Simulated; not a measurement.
Valence configurations of the radium ion Ra+ (all share [Rn]). All-electron calculation, Dirac Kohn-Sham, PBE, spin-unpolarised, spherical densities, point nucleus; open shells fill j = l - 1/2 first. Program: a radial shooting solver on a logarithmic mesh with Libxc functionals. Energies are relative to 7s1; eigenvalues in eV.

[
 {"valence": "7s1", "E (eV)": "0.000", "e(5f5/2)": "-", "e(6d3/2)": "-", "e(7p1/2)": "-", "e(7s1/2)": "-7.697"},
 {"valence": "6d1", "E (eV)": "1.458", "e(5f5/2)": "-", "e(6d3/2)": "-5.637", "e(7p1/2)": "-", "e(7s1/2)": "-"},
 {"valence": "7s0.5 7p0.5", "E (eV)": "1.284", "e(5f5/2)": "-", "e(6d3/2)": "-", "e(7p1/2)": "-5.398", "e(7s1/2)": "-7.971"},
 {"valence": "7p1", "E (eV)": "2.571", "e(5f5/2)": "-", "e(6d3/2)": "-", "e(7p1/2)": "-5.659", "e(7s1/2)": "-"},
 {"valence": "5f0.5 7p0.5", "E (eV)": "3.946", "e(5f5/2)": "-2.440", "e(6d3/2)": "-", "e(7p1/2)": "-5.331", "e(7s1/2)": "-"},
 {"valence": "6d0.5 7p0.5", "E (eV)": "1.966", "e(5f5/2)": "-", "e(6d3/2)": "-6.297", "e(7p1/2)": "-5.182", "e(7s1/2)": "-"},
 {"valence": "5f1", "E (eV)": "5.416", "e(5f5/2)": "-2.307", "e(6d3/2)": "-", "e(7p1/2)": "-", "e(7s1/2)": "-"},
 {"valence": "6d0.5 7s0.5", "E (eV)": "0.713", "e(5f5/2)": "-", "e(6d3/2)": "-5.960", "e(7p1/2)": "-", "e(7s1/2)": "-7.418"},
 {"valence": "5f0.5 7s0.5", "E (eV)": "2.695", "e(5f5/2)": "-2.192", "e(6d3/2)": "-", "e(7p1/2)": "-", "e(7s1/2)": "-7.621"}
]

NIST lists [Rn] 7s1 as the ground configuration; this level of theory agrees among the configurations tried. The energies are those of spherical spin-averaged densities, not of single terms.

Time and hardware: 9 timed runs behind this took 0.18 to 0.25 s of wall time each (median 0.21 s), on one thread (processor not recorded).
